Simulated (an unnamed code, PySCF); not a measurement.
The unnamed-code input:
Unnamed-code input:
```yaml
crystal:
  periodic: [false, false, false]
  atoms:
    - {symbol: Al, position_ang: [1.29340803, 0.00694438, 0.06286615]}
    - {symbol: Al, position_ang: [-1.29170476, -0.00745144, -0.09136742]}
    - {symbol: H, position_ang: [0.02796464, 1.16227899, -0.57720055]}
    - {symbol: H, position_ang: [1.13410454, 0.03414778, 1.60881325]}
    - {symbol: H, position_ang: [2.68228510, 0.00053968, -0.63718582]}
    - {symbol: H, position_ang: [0.03849372, -1.18206371, -0.53486313]}
    - {symbol: H, position_ang: [-1.31765234, 0.02049459, 1.46253600]}
    - {symbol: H, position_ang: [-2.58733821, -0.02880547, -0.95158324]}
basis:
  gaussian:
    orbitals: def2-SVP
hamiltonian:
  xc: {name: wB97X}
accuracy: high
```

Q: Write the same job for PySCF.

A: Several could match; the one computed here: 
```python
from pyscf import gto, scf, dft

mol = gto.M(
    atom='''
Al    1.293408    0.006944    0.062866
Al   -1.291705   -0.007451   -0.091367
H     0.027965    1.162279   -0.577201
H     1.134105    0.034148    1.608813
H     2.682285    0.000540   -0.637186
H     0.038494   -1.182064   -0.534863
H    -1.317652    0.020495    1.462536
H    -2.587338   -0.028805   -0.951583
''',
    basis='def2-svp',
    charge=0,
    spin=0,
    verbose=4,
)

mf = dft.RKS(mol)
mf.xc = 'wb97x'
mf.grids.atom_grid = (99, 590)
mf.grids.prune = None
mf.kernel()
```

Both were run: the unnamed code gave -488.256077 Eh and PySCF -488.256084 Eh, 0.007 mEh apart.
